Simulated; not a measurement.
Values are calculated unless marked as measured or tabulated.
Species: Sm30+. Configuration: [Ar] 3d10 4s2 4p1.75 4d0.25 (fractional occupations, a model configuration). Level of theory: non-relativistic Kohn-Sham, PBE, spin-polarised, spherical densities, point nucleus; open shells are filled with parallel spins first (spin-orbit coupling, left out, can overturn this in heavy ions); relativity is left out, which matters for an element this heavy (a radial shooting solver on a logarithmic mesh with Libxc functionals).

Radial electron density D(r) = 4 pi r^2 rho(r):

```
   r/bohr * D(r) (the largest magnitude, 104, reaches the edge; | marks zero)
 0.002731 |     *
 0.003472 |        *
 0.004449 |            *
 0.005656 |                 *
  0.00719 |                       *
 0.009213 |                              *
  0.01171 |                                    *
  0.01501 |                                        *
  0.01908 |                                         *
  0.02426 |                                       *
  0.03108 |                                    *
  0.03951 |                                      *
  0.05023 |                                             *
  0.06437 |                                                     *
  0.08183 |                                                      *
   0.1049 |                                              *
   0.1333 |                                        *
   0.1695 |                                           *
   0.2172 |                                              *
   0.2761 |                                  *
   0.3538 |                *
   0.4497 |        *
   0.5717 |     *
   0.7326 | *
   0.9314 *
    1.184 *
    1.517 *
```

D(r) has 3 maxima, at r = 0.0179, 0.0749, 0.204 bohr, and minima at 0.0329, 0.139 bohr, inside which lie 1.98, 11.43 electrons.

Cost: the calculation behind this needed 0.13 s on one thread (processor not recorded).
